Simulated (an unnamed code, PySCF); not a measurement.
Pulling on the Al1–H2 bond in AlH5O (SMILES O.[AlH3]) (multiplicity 1 held, fragments rigid). Energies count from the point at 1.590 Å.
Geometry at that point (charge 0, multiplicity 1):
```xyz
7

Al    -0.69795     0.35568    -0.10877
H     -0.93568     0.85943     1.38026
H     -0.19695     1.43628    -1.17086
H     -1.50817    -0.89128    -0.67101
O      1.06451    -0.61188     0.22513
H      1.76119    -0.07063     0.61838
H      1.43683    -1.06252    -0.54379
```

Restricted levels (R-, RO-) in cc, def2 and unpolarised 6-31G sets keep to the state of the molecule at rest. U- levels take the lowest unrestricted solution at each point, which mixes spins at long bonds. Active spaces are followed from a long bond inwards. Levels need not reach the same state.

Cores are frozen in the correlated methods. Rows in 3-21G carry no dispersion term and start afresh at each structure.

The values were computed with the unnamed code (Gaussian basis) for Hartree–Fock, density functionals and correlated methods; PySCF for 3-21G rows. Each number belongs to the level named beside it.

Energies in kJ/mol.

| R (Å) | R-HF/3-21G | R-MP2/cc-pV(T+d)Z | U-SCS-MP2/cc-pV(T+d)Z | U-CCSD(T)/cc-pV(T+d)Z | FIC-MRCISD+Q on CASSCF(2,2)/cc-pV(T+d)Z |
|---|---|---|---|---|---|
| 1.272 | 117 | 101 | 101 | 102 | 101 |
| 1.431 | 26 | 19 | 19 | 20 | 20 |
| 1.590 | 0 | 0 | 0 | 0 | 0 |
| 1.749 | ___ | 14 | 14 | 12 | 13 |
| 1.908 | ___ | 45 | 45 | 42 | 42 |
| 2.146 | 100 | 105 | 105 | 99 | 98 |
| 2.385 | 167 | 170 | 168 | 158 | 157 |
| 2.782 | 276 | 269 | 296 | 246 | 244 |
| 3.180 | ___ | 350 | 348 | 311 | 306 |
| 3.657 | 470 | 424 | 371 | 358 | 350 |
| 4.292 | 572 | 488 | 379 | 377 | 373 |
| 5.087 | 658 | 523 | 381 | 380 | 380 |

Question: Complete the blanks.

Answer: 
- 1.908, R-HF/3-21G: 39
- 3.180, R-HF/3-21G: 372
- 1.749, R-HF/3-21G: 10

Doubts at one or more of the structures used: a restricted determinant that unrestricted orbitals would lower (R-HF/3-21G, R-MP2/cc-pV(T+d)Z); a spin-contaminated determinant (U-SCS-MP2/cc-pV(T+d)Z, U-CCSD(T)/cc-pV(T+d)Z); T1 above 0.05 (U-CCSD(T)/cc-pV(T+d)Z).

The unnamed code is an electronic-structure program.
